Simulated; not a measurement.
The gradient vanishes at this geometry of GeH3 (charge +1), reached from a start meant as [GeH3]+.

```xyz
4

Ge    -0.2145     0.4520    -0.7852
H      0.0759    -1.1377     0.2343
H     -0.6734     1.4885     0.3249
H      0.8120    -0.8029     0.2259
```
Charge +1, spin multiplicity 3.

Q: A frequency calculation with CAM-B3LYP/def2-TZVP, unrestricted follows. What does it show?

A: Minimum. Vibrational wavenumbers (cm⁻¹): 503, 632, 672, 1094, 1716, 3453. The triplet has rearranged to a side-on H2 complex of GeH⁺, and the highest mode is the H–H stretch. At this level it lies 63.7 kcal/mol above the planar D3h GeH3⁺ found at multiplicity 1. At this point <S²> = 2.01.
